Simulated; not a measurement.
These are the eigenvalues of the occupied orbitals of an atom or ion with whole-number occupations (hartree). Calculated with a radial shooting solver on a logarithmic mesh with Libxc functionals: scalar-relativistic Kohn-Sham, r2SCAN, spin-unpolarised, spherical densities, finite nucleus; meta-GGA in the generalised Kohn-Sham scheme; Fermi nuclear charge, rms radius of each element as measured or else 0.836 A^(1/3) + 0.57 fm.

1s: -5113.409
2s: -985.6728
2p: -795.9348
3s: -255.3583
3p: -203.4193
3d: -163.2240
4s: -68.24181
4p: -51.28100
4d: -35.88934
4f: -20.24886
5s: -15.81523
5p: -10.42758
5d: -5.17704
6s: -2.42798
6p: -1.18218
5f: -0.41554
7s: -0.33973

Which element is it, and in what charge state? The configuration may be excited.

Answer. Z = 99, einsteinium, charge +1: Es+ in [Rn] 5f11 7s1. The list shows which subshells hold electrons but not how many an open one holds; the 1s level, -5113.4 hartree, gives Z - s = 101.1 by -(Z - s)^2/2, which with screening and relativity narrows Z to a few neighbours, and the depths of the outer levels then fix element, charge and occupations together.

The calculation behind this took 0.18 s of wall time on one thread (processor not recorded).
